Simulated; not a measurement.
Input and output for C₂H₅BClFO, SMILES `CCOB(F)Cl`.

```yaml
crystal:
  periodic: [false, false, false]
  atoms:
    - {symbol: C, position_ang: [0.215474, -1.427896, 0.105696]}
    - {symbol: C, position_ang: [0.814542, -0.064591, -0.132567]}
    - {symbol: O, position_ang: [-0.107080, 0.780804, -0.815249]}
    - {symbol: B, position_ang: [-0.975874, 1.599302, -0.222839]}
    - {symbol: F, position_ang: [-1.793997, 2.307486, -0.979367]}
    - {symbol: Cl, position_ang: [-1.099558, 1.801232, 1.527903]}
    - {symbol: H, position_ang: [-0.102237, -1.880135, -0.835481]}
    - {symbol: H, position_ang: [-0.647917, -1.362453, 0.771121]}
    - {symbol: H, position_ang: [0.955216, -2.083183, 0.571065]}
    - {symbol: H, position_ang: [1.115185, 0.402347, 0.808816]}
    - {symbol: H, position_ang: [1.691747, -0.129811, -0.778698]}
basis:
  gaussian: {orbitals: aug-cc-pVDZ, nuclear_model: gaussian}
hamiltonian: {xc: {name: wB97M-V}}
output: {forces: true}
```

```sh
$ dft run in.yaml --threads 4 --pin off --events-out ev --progress --plain --max-ram 10444MiB
```

Output, abridged:

```
Functional definition: wB97M-V
1668 factors; their error is unknown
698 factors; integrals over basis functions are off by at most 1.3e-5 eV
mean field evaluation 1: about -20114.3033 eV, gradient 5.4e1 eV
mean field evaluation 2: about -20115.4143 eV, gradient 5.3e1 eV
mean field evaluation 4: about -20120.3152 eV, gradient 2.4e0 eV
mean field evaluation 8: about -20120.3311 eV, gradient 4.1e-2 eV
mean field evaluation 16: about -20120.3728 eV, gradient 4.1e-5 eV
mean field -20120.37278013 eV, -739.4100615914 hartree, gradient 4.1e-5 eV, S^2 0.000000; 0 other end points of the search recorded, 0 dependent functions left out
reference -20120.37286911 eV, -739.4100648611 hartree; 28, 28 occupied and 159, 159 virtual orbitals, 1668 factors
Total energy: -20120.37286911 eV, -739.4100648611 hartree
Atom 0 at     0.215474    -1.427896     0.105696 Å, force    -0.052049    -0.044323     0.004322 eV/Å
Atom 1 at     0.814542    -0.064591    -0.132567 Å, force     0.215121    -0.095291     0.175991 eV/Å
Atom 2 at    -0.107080     0.780804    -0.815249 Å, force    -0.019772     0.011032    -0.429385 eV/Å
Atom 3 at    -0.975874     1.599302    -0.222839 Å, force     0.371287    -0.336586     0.372278 eV/Å
Atom 4 at    -1.793997     2.307486    -0.979367 Å, force    -0.581509     0.502902    -0.513740 eV/Å
Atom 5 at    -1.099558     1.801232     1.527903 Å, force    -0.028692     0.033434     0.331816 eV/Å
Atom 6 at    -0.102237    -1.880135    -0.835481 Å, force    -0.048231    -0.066531    -0.162729 eV/Å
Atom 7 at    -0.647917    -1.362453     0.771121 Å, force    -0.143891     0.022815     0.114397 eV/Å
Atom 8 at     0.955216    -2.083183     0.571065 Å, force     0.125595    -0.091094     0.076286 eV/Å
Atom 9 at     1.115185     0.402347     0.808816 Å, force     0.047170     0.068320     0.132642 eV/Å
Atom 10 at     1.691747    -0.129811    -0.778698 Å, force     0.114972    -0.004678    -0.101878 eV/Å
Dipole moment:     0.359514    -0.389182     0.103033 e Å
```

Hardware: 4 threads of an AMD EPYC 7B13 on a shared host. Wall time 8.5 s, peak host memory 0.85 GiB.
